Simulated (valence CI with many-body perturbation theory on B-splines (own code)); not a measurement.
# E1 line list for Po²⁺

Level of theory: valence CI with perturbative core correlation (CI+MBPT): four valence electrons over a frozen Dirac-Fock core [Xe] 4f14 5d10, radial functions for each j: 11 s, 11 p, 9 d, 7 f, 5 g, 2 h, 1 i, with the one-electron correlation potential Σ1, the two-electron term Σ2, the three-electron term Σ3, Breit, model QED; selected CI, second order for the rest, scaled by the run's own slope (own B-spline code, finite nucleus).

No measured levels were compared; by estimate levels hold to about 250 cm⁻¹ or 0.2 % of their energy and the worst to 1 %, as in measured heavy ions of charge 2 to 7. Core correlation moves these levels by up to 10000 cm⁻¹, and in measured spectra 5 to 20 % of such shifts remained as error; rates that hang on mixing are uncertain with them. Among the levels kept, up to 280 cm⁻¹ of a level comes from second order outside the variational space, and about a tenth of that is noise between levels of different J, which matters for small intervals.

Lines 1 to 50 of 277 in falling wavelength, among levels below 183117 cm⁻¹, chosen from the strongest by gf and those to the six lowest levels. Wavelengths and rates use the calculated energies, so an error of 200 cm⁻¹ moves a line at 4069 nm by 8.1 % and its rate by three times that or more. Electric multipoles are in the length gauge, E1 and E2 with the static RPA response of the core. Weak lines are less certain than strong ones. Lines between different terms over intervals too small for the method are left out, as are lines whose strength nearly cancels. Where a level lies close to another of its J and parity, the split of strength between their lines is uncertain. The highest levels of a list are the least certain.

Levels are named by their leading jj configuration (3d3/2^4 stands for four electrons in 3d with j = 3/2), which in mixed levels can hold well under half, so a name can repeat and another be missing. Letters in brackets count levels of one name in rising energy.

```csv
λ vac (nm),Upper,Lower,A (s⁻¹),log gf,Branch %
4069,(5g9/2 6s^2 6p1/2) J=4,(5f7/2 6s^2 6p3/2) J=3,1.34e+05,-0.52,0.0
2146,(5g7/2 6s^2 6p1/2) J=3,(6s^2 6p1/2 6f5/2) J=2,4.43e+06,0.33,1.2
2144,(5g9/2 6s^2 6p1/2) J=4,(6s^2 6p1/2 6f7/2) J=3,3.22e+06,0.30,0.9
2066,(5g9/2 6s^2 6p1/2) J=5,(6s^2 6p1/2 6f7/2) J=4,5.97e+06,0.62,1.7
2050,(6s^2 6p1/2 8p1/2) J=1,(6s^2 6p1/2 7d3/2) J=2,5.34e+06,0.00,8.0
2002,(5g7/2 6s^2 6p1/2) J=4,(6s^2 6p1/2 6f5/2) J=3,6.48e+06,0.54,1.8
1864,(6s^2 6p1/2 8p1/2) J=0,(6s^2 6p1/2 7d3/2) J=1,6.96e+06,-0.44,5.5
1740,(5g9/2 6s^2 6p1/2) J=4,(5f5/2 6s^2 6p3/2) J=3,2.83e+06,0.06,0.8
1731,(5g7/2 6s^2 6p1/2) J=4,(5f5/2 6s^2 6p3/2) J=3,1.24e+06,-0.30,0.3
1713,(6s^2 6p1/2 8p3/2) J=2,(6s^2 6p1/2 7d5/2) J=3,9.86e+06,0.34,8.3
1687,(6s^2 6p1/2 8p3/2) J=1,(6s^2 6p1/2 7d5/2) J=2,1.04e+07,0.12,7.3
1242,(6s^2 6p1/2 8p3/2) J=2,(6s^2 6p1/2 7d3/2) J=2,1.77e+06,-0.69,1.5
1167,(6s^2 6p1/2 8p1/2) J=1,(6s^2 6p1/2 8s) J=1,1.79e+07,0.04,26.8
1125,(6s^2 6p1/2 7p1/2) J=0,(6s^2 6p1/2 6d3/2) J=1,7.41e+06,-0.85,3.1
1113,(6s^2 6p1/2 8p1/2) J=1,(6s^2 6p1/2 8s) J=0,9.79e+06,-0.26,14.6
1031,(5f5/2 6s^2 6p3/2) J=3,(6s 6p3/2^3) J=2,3.66e+06,-0.39,0.9
993.6,(6s^2 6p1/2 7p3/2) J=2,(6s 6p1/2 6p3/2^2) J=3,1.95e+06,-0.84,0.5
927.8,(6s^2 6p1/2 6f7/2) J=3,(6s 6p3/2^3) J=2,2.59e+06,-0.63,0.7
914.9,(5f5/2 6s^2 6p3/2) J=3,(6s^2 6p1/2 7d5/2) J=3,3.01e+06,-0.58,0.7
913.3,(6s^2 6p1/2 7p3/2) J=1,(6s 6p1/2 6p3/2^2) J=2 [a],6.53e+06,-0.61,1.7
905.4,(6s^2 6p1/2 8p1/2) J=0,(6s^2 6p1/2 8s) J=1,3.41e+07,-0.38,26.8
888.7,(6s^2 6p1/2 9s) J=1,(6s^2 6p1/2 8p3/2) J=2,6.30e+07,0.35,7.3
886.3,(5f5/2 6s^2 6p3/2) J=3,(6s^2 6p1/2 7d5/2) J=2,7.89e+06,-0.19,1.9
876.2,(6s^2 6p1/2 9s) J=0,(6s^2 6p1/2 8p3/2) J=1,8.09e+07,-0.03,11.1
871.4,(6s^2 6p1/2 8p3/2) J=1,(6s^2 6p1/2 8s) J=1,1.90e+07,-0.19,13.4
868.3,(6s^2 6p1/2 9s) J=1,(6s^2 6p1/2 8p3/2) J=1,1.32e+07,-0.35,1.5
851.8,(6s^2 6p1/2 8p3/2) J=2,(6s^2 6p1/2 8s) J=1,5.70e+07,0.49,47.8
841.7,(6s^2 6p1/2 6f7/2) J=4,(6s^2 6p1/2 7d5/2) J=3,6.50e+07,0.79,37.4
841.0,(6s^2 6p1/2 8p3/2) J=1,(6s^2 6p1/2 8s) J=0,4.11e+07,0.12,28.9
837.0,(6s^2 6p1/2 9s) J=1,(6s^2 6p1/2 8p1/2) J=0,7.14e+06,-0.65,0.8
835.1,(6s^2 6p3/2 7p3/2) J=0,(6s^2 6p3/2 6d5/2) J=1,2.22e+07,-0.64,9.4
834.4,(6s^2 6p1/2 7d3/2) J=1,(5f5/2 6s^2 6p1/2) J=2,1.81e+07,-0.25,0.7
832.5,(6s^2 6p1/2 6f7/2) J=3,(6s^2 6p1/2 7d5/2) J=3,1.99e+06,-0.84,0.6
828.7,(6s^2 6p1/2 6f5/2) J=3,(6s^2 6p1/2 7d5/2) J=2,1.11e+07,-0.10,6.4
814.4,(6s^2 6p1/2 6f5/2) J=2,(6s^2 6p1/2 7d3/2) J=1,5.36e+07,0.43,23.3
808.7,(6s^2 6p1/2 6f7/2) J=3,(6s^2 6p1/2 7d5/2) J=2,4.23e+07,0.46,11.9
805.8,(6s^2 6p1/2 6f5/2) J=2,(6s^2 6p1/2 7d5/2) J=2,3.59e+06,-0.76,1.6
800.8,(6s^2 6p1/2 7d3/2) J=2,(5f5/2 6s^2 6p1/2) J=3,1.68e+07,-0.09,1.4
780.8,(6s^2 6p1/2 7d5/2) J=3,(5f7/2 6s^2 6p1/2) J=4,1.98e+07,0.10,1.2
760.9,(5f5/2 6s^2 6p3/2) J=3,(6s^2 6p1/2 7d3/2) J=2,1.36e+07,-0.08,3.3
758.2,(6s^2 6p1/2 7d5/2) J=2,(5f7/2 6s^2 6p1/2) J=3,2.04e+07,-0.06,1.1
746.5,(6s^2 6p3/2 7p3/2) J=2,(6s^2 6p3/2 6d5/2) J=3,2.37e+07,0.00,6.3
718.0,(6s^2 6p1/2 6f5/2) J=3,(6s^2 6p1/2 7d3/2) J=2,8.07e+07,0.64,46.8
703.8,(6s^2 6p3/2 7p1/2) J=2,(6s^2 6p3/2 6d3/2) J=3,2.07e+07,-0.11,9.3
700.8,(6s^2 6p1/2 6f5/2) J=2,(6s^2 6p1/2 7d3/2) J=2,7.98e+06,-0.53,3.5
698.2,(6s^2 6p1/2 9s) J=0,(6s^2 6p1/2 8p1/2) J=1,4.61e+07,-0.47,6.3
693.2,(6s^2 6p1/2 9s) J=1,(6s^2 6p1/2 8p1/2) J=1,3.08e+07,-0.18,3.6
686.3,(5f7/2 6s^2 6p3/2) J=3,(6s^2 6p1/2 7d5/2) J=2,2.17e+07,0.03,4.6
675.6,(6s^2 6p1/2 9s) J=1,(6s^2 6p3/2 7p3/2) J=0,7.35e+06,-0.82,0.8
652.8,(5f5/2 6s^2 6p3/2) J=2,(6s^2 6p1/2 7d3/2) J=1,1.53e+07,-0.31,3.0
```

The run behind this took 8.6 min of wall time on one thread of Intel Xeon at 2.3 GHz. The host was shared, so the time is rough.
